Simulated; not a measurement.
Reaction (cleavage of the Al–B bond): `O[BH][AlH][F]` + `CN[SiH3]` → `C[N]([SiH3])[AlH][F]` + `BO`

Calculated with an electronic-structure code (gas phase, PBE0-D4/def2-TZVP geometries, no zero-point term in ΔE). CCSD(T)/CBS is the MP2 limit (def2-TZVPP, def2-QZVPP) plus CCSD(T) − MP2 in def2-TZVPP, frozen cores. This one scheme is used for every species. Functionals use def2-TZVPP. B3LYP here is the variant with VWN-RPA as its local correlation; programs differ in this. One conformer a species, not always the lowest.

**Question.** Is it downhill or uphill in electronic energy at CCSD(T)/CBS, and by how much? (Estimate.)

**Answer.** The program gave: Downhill: ΔE = -141.1 kJ/mol.

**Question.** What do these levels give: PBE-D4, r2SCAN-D4, ωB97X-V, PBE0, B3LYP, HF/def2-TZVPP, MP2/def2-TZVPP, CCSD(T)/def2-TZVPP, HF/def2-QZVPP, SCS-MP2/def2-QZVPP, MP2/CBS(def2), CCSD/CBS(def2)? (Best estimate.)

**Answer.** Computed: PBE-D4 -125.5, r2SCAN-D4 -141.8, ωB97X-V -134.9, PBE0 -125.0, B3LYP -130.8, HF/def2-TZVPP -137.7, MP2/def2-TZVPP -152.9, CCSD(T)/def2-TZVPP -142.7, HF/def2-QZVPP -138.4, SCS-MP2/def2-QZVPP -148.2, MP2/CBS(def2) -151.2, CCSD/CBS(def2) -139.4 kJ/mol.

Largest T1 diagnostic among the species: 0.014.

From PBE to PBE0 (25 % exact exchange), in def2-TZVPP and without D4, ΔE moves by −4.3 kJ/mol. The D4 term adds −7.6 kJ/mol with B3LYP and −4.2 kJ/mol with PBE0; it sums over pairs of atoms, weighted by their polarisabilities, and B3LYP, whose exchange is more repulsive, gets the larger term.

Wall times of runs on species here (5 to 12 atoms): PBE-D4/def2-TZVPP single point (4 runs), 0.75 to 4.6 s each on 2 to 4 threads; wB97X-V/def2-TZVPP single point (4 runs), 2.3 to 12 s each on 2 to 4 threads; PBE0-D4/def2-TZVP relaxation (4 runs), 3.9 s to 2 min each on 2 to 4 threads; PBE0-D4/def2-TZVP vibrational analysis (3 runs), 13 s to 2.8 min each on 2 threads. The processor was Arm Neoverse V1 (where recorded). Some hosts were shared with other jobs. The program was a development build.
